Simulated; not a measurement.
Values are calculated unless marked as measured or tabulated.
Charge is removed step by step from the 7s down level of neutral flerovium, starting from [Rn] 5f14 6d10 7s(up 1, down 1) 7p2. Level of theory: scalar-relativistic Kohn-Sham, PBE, spin-polarised, spherical densities, point nucleus; open shells are filled with parallel spins first (spin-orbit coupling, left out, can overturn this in heavy ions) (a radial shooting solver on a logarithmic mesh with Libxc functionals).

removed (e)  E - E(0) (eV)  eigenvalue (eV)  E minus straight line (eV)
0                    0.000          -15.320                       0.000
0.25                 4.064          -17.233                      -0.755
0.5                  8.619          -19.240                      -1.020
0.75                13.684          -21.321                      -0.774
1                   19.278          -23.464                       0.000

Removing the whole electron costs 19.278 eV by Delta-SCF, against 15.320 eV from minus the eigenvalue at the starting occupation. Slater's transition state (half an electron removed) gives 19.240 eV. Integrating minus the eigenvalue over the occupation (Janak's theorem) gives 19.290 eV. In this scalar-relativistic scheme the density is built from large components alone, so the theorem holds only approximately. The mean slope of the eigenvalue, de/dn, is 8.14 eV per electron.

Timing: 5 timed runs behind this took 0.56 to 0.58 s of wall time each (median 0.57 s), on one thread (processor not recorded).
